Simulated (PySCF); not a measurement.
# Charge-transfer reorganisation: `c1ccc[cH+]cc1`, [C7H7]+, charge +1

Geometry:
```json
{"atom": "C1", "x (Å)": "-1.353", "y (Å)": "0.876", "z (Å)": "-0.073"}
{"atom": "C2", "x (Å)": "-1.529", "y (Å)": "-0.514", "z (Å)": "-0.048"}
{"atom": "C3", "x (Å)": "-0.554", "y (Å)": "-1.517", "z (Å)": "0.012"}
{"atom": "C4", "x (Å)": "0.840", "y (Å)": "-1.379", "z (Å)": "0.063"}
{"atom": "C5", "x (Å)": "1.602", "y (Å)": "-0.204", "z (Å)": "0.065"}
{"atom": "C6", "x (Å)": "1.158", "y (Å)": "1.125", "z (Å)": "0.017"}
{"atom": "C7", "x (Å)": "-0.157", "y (Å)": "1.605", "z (Å)": "-0.043"}
{"atom": "H8", "x (Å)": "-2.270", "y (Å)": "1.471", "z (Å)": "-0.121"}
{"atom": "H9", "x (Å)": "-2.567", "y (Å)": "-0.861", "z (Å)": "-0.080"}
{"atom": "H10", "x (Å)": "-0.930", "y (Å)": "-2.545", "z (Å)": "0.021"}
{"atom": "H11", "x (Å)": "1.408", "y (Å)": "-2.314", "z (Å)": "0.106"}
{"atom": "H12", "x (Å)": "2.687", "y (Å)": "-0.341", "z (Å)": "0.110"}
{"atom": "H13", "x (Å)": "1.942", "y (Å)": "1.888", "z (Å)": "0.030"}
{"atom": "H14", "x (Å)": "-0.263", "y (Å)": "2.694", "z (Å)": "-0.072"}
```

Total charge +1.

Method used: UKS B3LYP/def2-SVP four-point reorganisation energy, gas phase in PySCF 2.14.0. Geometry: B3LYP/def2-SVP.

(1) What is the inner reorganisation energy for electron transfer, with the electron affinity?

Results:

(1) λ = 0.145 (surface of the reduced species) + 0.137 (surface of the starting species) = 0.282 eV. The electron affinity is 5.80 eV vertical and 5.95 eV adiabatic without zero-point energy; at the relaxed geometry of the reduced species the two energies differ by 6.09 eV. Largest bond changes: C7–C1 1.401 → 1.456 Å, C5–C6 1.401 → 1.439 Å, C2–C3 1.401 → 1.436 Å, C6–C7 1.401 → 1.367 Å, C1–C2 1.401 → 1.369 Å. ⟨S²⟩ of the relaxed reduced species 0.774.

Cost: the PySCF run behind this (14 atoms in its input) took 5.1 s of wall time on one thread of Arm Neoverse N1, with a peak memory of 0.59 GiB. The host was shared with other jobs, which can slow a run.
